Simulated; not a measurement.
Problem. These are the eigenvalues of the occupied orbitals of an atom or ion with whole-number occupations (hartree). All-electron calculation, non-relativistic Kohn-Sham, MS2 meta-GGA, spin-polarised, spherical densities, point nucleus; meta-GGA in the generalised Kohn-Sham scheme. Program: a radial shooting solver on a logarithmic mesh with Libxc functionals.

| orbital | eigenvalue |
|---|---|
| 1s up | -3447.335 |
| 1s down | -3447.334 |
| 2s up | -593.5190 |
| 2s down | -593.5177 |
| 2p up | -573.2184 |
| 2p down | -573.2167 |
| 3s up | -147.7287 |
| 3s down | -147.7277 |
| 3p up | -137.9030 |
| 3p down | -137.9017 |
| 3d up | -119.6930 |
| 3d down | -119.6912 |
| 4s up | -36.51630 |
| 4s down | -36.51493 |
| 4p up | -32.03213 |
| 4p down | -32.03026 |
| 4d up | -23.74711 |
| 4d down | -23.74451 |
| 4f up | -12.37325 |
| 4f down | -12.37015 |
| 5s up | -7.88380 |
| 5s down | -7.87852 |
| 5p up | -6.20710 |
| 5p down | -6.20191 |
| 5d up | -3.32448 |
| 5d down | -3.31714 |
| 6s up | -1.27579 |
| 6s down | -1.21752 |
| 6p up | -0.82031 |
| 6p down | -0.75667 |
| 6d up | -0.18275 |
| 7s up | -0.13657 |
| 7s down | -0.12134 |

Which element is it, and in what charge state? The configuration may be excited. Open shells, if any, are filled with parallel spins first.

Solution. Z = 89, actinium, charge 0: Ac in [Hg] 6p5 6d2 7s2. The list shows which subshells hold electrons but not how many an open one holds; the 1s level, -3447.3 hartree, gives Z - s = 83.0 by -(Z - s)^2/2, which with screening narrows Z to a few neighbours, and the depths of the outer levels then fix element, charge and occupations together.

Run time: the run behind this needed 0.29 s of wall time on one thread of Arm Neoverse V2. The host was shared with other jobs.
